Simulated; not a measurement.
C$_{2}$H$_{5}$GaOSe. Total charge 0; spin multiplicity 1. The bonds changed during the relaxation, so this is another structure than the one it started from.

| atom | x (Å) | y (Å) | z (Å) |
| --- | --- | --- | --- |
| O1 | 0.459 | 0.814 | -1.776 |
| C2 | 0.634 | 0.467 | -0.509 |
| Se3 | 1.732 | -1.014 | -0.096 |
| C4 | -0.178 | 1.023 | 0.456 |
| Ga5 | -0.612 | -1.195 | 0.743 |
| H6 | 0.940 | 0.190 | -2.336 |
| H7 | -0.922 | 1.754 | 0.158 |
| H8 | 0.186 | 1.058 | 1.475 |
| H9 | -1.550 | -1.689 | -0.400 |
| H10 | -0.691 | -1.409 | 2.285 |

(1) What are the harmonic wavenumbers in cm⁻¹ at PBE0-D4/def2-TZVP (finite differences of forces, unscaled)? (Best estimate.)

(2) Is this a minimum?

(3) Give the ideal-gas thermochemistry at 298.15 K and 1 bar (rigid rotor, harmonic oscillator; point group C1, symmetry number 1).

Answers

(1) Computed: 102, 153, 256, 341, 366, 427, 451, 564, 569, 596, 642, 712, 776, 863, 1008, 1175, 1330, 1411, 1574, 1992, 2005, 3160, 3262, 3782.

(2) Yes, all 24 modes are real.

(3) Zero-point energy 164.6 kJ/mol; H(298) − E = 185.3 kJ/mol; entropy 354.0 J/(mol·K), of which translation 174.5, rotation 119.1, vibration 60.4; G(298) − E = 79.7 kJ/mol.

Wall-clock times of runs on this molecule (10 atoms): PBE0-D4/def2-TZVP vibrational analysis, 3.9 min; PBE0-D4/def2-TZVP relaxation, 4.1 min. They ran on 4 threads of Arm Neoverse V2. The hosts were shared, and the program was a development build.
